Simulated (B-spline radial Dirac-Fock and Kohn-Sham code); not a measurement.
Magnetic form factor of the 5d shell of Db³⁴⁺

System: Db³⁴⁺ in the configuration [Xe] 4f14 5d3 (predicted ground configuration).

Input file task.json (cfg lists n, l and occupation; rrms is the nuclear radius in fm):

```json
{"items": [{
  "Z": 105,
  "q": 34,
  "cfg": [[1, 0, 2], [2, 0, 2], [2, 1, 6], [3, 0, 2], [3, 1, 6], [3, 2, 10], [4, 0, 2], [4, 1, 6], [4, 2, 10], [4, 3, 14], [5, 0, 2], [5, 1, 6], [5, 2, 3]],
  "A": 268,
  "rrms": 5.9599,
  "do": ["scatter"],
  "s": [0.0, 0.07, 0.08, 0.1, 0.12, 0.15, 0.18, 0.22, 0.27, 0.33, 0.4, 0.49, 0.59, 0.72, 0.88, 1.07, 1.3, 1.59, 1.93, 2.36, 2.87, 3.5, 4.26],
  "pz": [0, 0.1, 0.2, 0.3, 0.4, 0.5, 0.6, 0.8, 1.0, 1.2, 1.4, 1.6, 1.8, 2.0, 2.5, 3.0, 4.0, 5.0, 7.0, 10.0, 15.0, 20.0, 30.0, 40.0, 60.0, 100.0],
  "hv_scatter": [1000, 8047.8, 10000, 17479.3, 30000, 50000, 200000, 500000]
}]}
```

Launch: `python xray_run.py task.json out`

The computed values come from an atomic code on a B-spline grid: Dirac-Fock densities. ⟨j_K⟩ is the integral of the 5d radial density with the spherical Bessel function j_K(4πsr), s = sin θ/λ.

```
s (Å⁻¹)     ⟨j0⟩    ⟨j2⟩    ⟨j4⟩
      0   1.0000  0.0000  0.0000
   0.07   0.9861  0.0055  0.0000
   0.08   0.9819  0.0072  0.0000
    0.1   0.9719  0.0112  0.0000
   0.12   0.9597  0.0160  0.0001
   0.15   0.9377  0.0246  0.0002
   0.18   0.9113  0.0349  0.0004
   0.22   0.8700  0.0507  0.0009
   0.27   0.8096  0.0733  0.0021
   0.33   0.7272  0.1031  0.0044
    0.4   0.6219  0.1389  0.0088
   0.49   0.4814  0.1819  0.0178
   0.59   0.3320  0.2192  0.0324
   0.72   0.1686  0.2432  0.0575
   0.88   0.0356  0.2311  0.0919
   1.07  -0.0258  0.1721  0.1247
    1.3  -0.0101  0.0816  0.1355
   1.59   0.0422  0.0055  0.1034
```

Radial moments of the shell: ⟨r²⟩ = 0.3858, ⟨r⁴⟩ = 0.2057, ⟨r⁶⟩ = 0.1381 in powers of bohr.
